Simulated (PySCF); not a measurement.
# One molecule, a ladder of functionals, a line

Molecule: `InChI=1S/CH5GeNOSi/c3-1-2-4-5/h2H2,5H3`.

Molfile (atoms numbered from 1):
```
CH5GeNOSi
     RDKit          3D

 10  9  0  0  0  0  0  0  0  0999 V2000
    1.5815    2.3181   -0.3942 N   0  0  0  0  0  0  0  0  0  0  0  0
    1.4234    1.1712   -0.4565 C   0  0  0  0  0  0  0  0  0  0  0  0
    1.1051   -0.7342   -0.5389 Ge  0  0  0  0  0  4  0  0  0  0  0  0
   -0.6075   -0.9747   -0.2192 O   0  0  0  0  0  0  0  0  0  0  0  0
   -1.8597   -0.0943    0.4466 Si  0  0  0  0  0  4  0  0  0  0  0  0
    1.4126   -1.2121   -1.9571 H   0  0  0  0  0  0  0  0  0  0  0  0
    1.9400   -1.3939    0.5605 H   0  0  0  0  0  0  0  0  0  0  0  0
   -2.1377    1.1213   -0.3740 H   0  0  0  0  0  0  0  0  0  0  0  0
   -1.5188    0.3257    1.8397 H   0  0  0  0  0  0  0  0  0  0  0  0
   -3.0561   -0.9806    0.4668 H   0  0  0  0  0  0  0  0  0  0  0  0
  1  2  3  0
  2  3  1  0
  3  4  1  0
  4  5  1  0
  3  6  1  0
  3  7  1  0
  5  8  1  0
  5  9  1  0
  5 10  1  0
M  END
```

GIAO shieldings (ppm, equivalent atoms averaged) in PySCF on the PBE0-D3(BJ)/def2-SVP geometry, basis pcSseg-2, gas phase, non-relativistic:

```tsv
functional	exact exchange (%)	σ(N1)	σ(Ge3)	σ(O4)	σ(Si5)
BLYP	0	-100.6	1368.1	312.1	350.3
BP86	0	-98.2	1374.9	317.9	355.2
PBE	0	-99.3	1384.8	319.1	356.1
PBE0	25	-104.8	1444.8	332.5	373.6
mPW1PW91	25	-105.7	1439.6	331.4	372.9
BHandHLYP	50	-111.3	1488.8	337.7	384.7
HF	100	-117.3	1609.2	354.9	424.2
```

(1) Fit each shielding as a line in the percentage of exact exchange.

(2) What does the line predict for B3LYP (20 %), and what does the run give?

Answers

(1) σ(N1) = -100.0 − 0.19 x (rms 1.2 ppm); σ(Ge3) = 1378.2 + 2.32 x (rms 6.2 ppm); σ(O4) = 318.4 + 0.39 x (rms 3.3 ppm); σ(Si5) = 354.1 + 0.69 x (rms 2.5 ppm). The functionals also differ in their semilocal parts, which the line can't hold; Hartree–Fock has no correlation at all.

(2) σ(N1): -103.8 predicted, -105.6 computed; σ(Ge3): 1424.6 predicted, 1415.6 computed; σ(O4): 326.2 predicted, 324.0 computed; σ(Si5): 367.9 predicted, 363.7 computed ppm.

Run times: 8 timed runs behind this (inputs of 10 atoms) took 39 to 57 s of wall time each (median 49 s), on one thread of Arm Neoverse V1. For example: HF/pcSseg-2 NMR shielding, 39 s; PBE0/pcSseg-2 NMR shielding, 46 s; B3LYP/pcSseg-2 NMR shielding, 47 s; mPW1PW91/pcSseg-2 NMR shielding, 50 s; BLYP/pcSseg-2 NMR shielding, 56 s; PBE/pcSseg-2 NMR shielding, 57 s. Each time covers all that its run computed. The hosts were shared with other jobs.
